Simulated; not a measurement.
The numbers below are computed, except where a source is named.
All-electron atom: Mg I in [He] 2s2 2p4 3s2 4s2 (not the ground configuration). Code: a radial shooting solver on a logarithmic mesh with Libxc functionals. Model: non-relativistic Kohn-Sham, PBE, spin-polarised, spherical densities, point nucleus; open shells are filled with parallel spins first.

Normalised radial functions P(r) = r R(r), r in bohr:

```
   r/bohr * 2p up (the largest magnitude, 1.22, reaches the edge; | marks zero)
  0.01067 *
  0.01592 |*
  0.02374 |*
  0.03571 |  *
  0.05327 |     *
  0.07947 |          *
   0.1186 |                  *
   0.1769 |                              *
    0.266 |                                             *
   0.3968 |                                                      *
   0.5919 |                                                   *
    0.883 |                                   *
    1.317 |               *
    1.981 |   *
    2.955 *
    4.409 *
    6.577 *
    9.812 *
    14.76 *
```

2p up: eigenvalue -91.831 eV, 0 radial nodes, <r> = 0.609 bohr, 90 % of the charge inside 1.01 bohr.

The calculation behind this took 0.15 s on one thread (processor not recorded).
